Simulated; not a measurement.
An input meant for Cu(CNMe)H (C₂H₄CuN) (charge 0, triplet).

```yaml
crystal:
  periodic: [false, false, false]
  atoms:
    - {symbol: Cu, position_ang: [-0.009439, 0.013472, -2.773575]}
    - {symbol: C, position_ang: [-0.005511, 0.005616, -0.916369]}
    - {symbol: N, position_ang: [0.002840, -0.004534, 0.249872]}
    - {symbol: C, position_ang: [0.005055, -0.007526, 1.655185]}
    - {symbol: H, position_ang: [0.289394, 0.985589, 2.032423]}
    - {symbol: H, position_ang: [0.724450, -0.750843, 2.028496]}
    - {symbol: H, position_ang: [-0.996932, -0.259660, 2.031859]}
    - {symbol: H, position_ang: [-0.009857, 0.017876, -4.307891]}
basis:
  gaussian: {orbitals: def2-mTZVP}
magnetization: {spin_polarized: true, initial_magnetization: 2}
hamiltonian: {xc: {name: TPSS}}
scf: {omitted_lower_state_checks: [starts]}
```

```sh
$ dft run in.yaml --threads 4 --pin off --events-out ev --progress --plain --max-ram 3916MiB
```

**Question.** Predict how the program answers.

**Answer.** The input was rejected before any iteration. The method's name isn't one that the program takes here.
```
Error: YAML parse error: error: line 15 column 19: hamiltonian.xc: no functional is named "TPSS"; the names, which are not case-sensitive, are SVWN5, SPW92, PBE, PBE0, PBEsol, revPBE, revPBE0, RPBE, rPW86-PBE, HSE06, wPBEh, LC-wPBE, HISS, HF, BLYP, B3LYP, B3LYP5, BHLYP, CAM-B3LYP, r2SCAN, r2SCANh, r2SCAN0, r2SCAN50, B97, wB97, wB97X, wB97X-V, B97M-V, wB97M-V, B2PLYP, B2GP-PLYP, PBE0-DH, PBE-QIDH
13 |   gaussian: {orbitals: def2-mTZVP}
14 | magnetization: {spin_polarized: true, initial_magnetization: 2}
15 | hamiltonian: {xc: {name: TPSS}}
16 | scf: {omitted_lower_state_checks: [starts]}
```

Time and hardware: the run behind this (8 atoms in its input) lasted 0.05 s of wall time on 4 threads of Arm Neoverse V1. The host was shared, so the time is rough. The program was a development build.
